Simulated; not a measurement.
Question: Coulomb parameter of the 4f shell of the thulium ion Tm2+ in the model configuration [Xe] 4f11.5 6p1.5, as a second difference U = [E(n + 0.25) + E(n - 0.25) - 2 E(n)] / (0.25)^2 with all orbitals relaxed. "Bare": the charge of the atom changes with n. "Screened": the 6p shell takes up the change at fixed total charge, which measures U(4f,4f) + U(6p,6p) - 2 U(4f,6p). All-electron calculation, scalar-relativistic Kohn-Sham, PBE, spin-unpolarised, spherical densities, finite nucleus; Fermi nuclear charge, rms radius 5.2256 fm. Program: a radial shooting solver on a logarithmic mesh with Libxc functionals. Estimate both.

Answer: U(bare) = 19.255 eV, U(screened by 6p) = 9.865 eV, against the Slater integral F0(4f,4f) = 34.642 eV with frozen orbitals.

Time and hardware: 5 timed runs behind this took 0.22 to 0.23 s of wall time each (median 0.22 s), on one thread (processor not recorded).
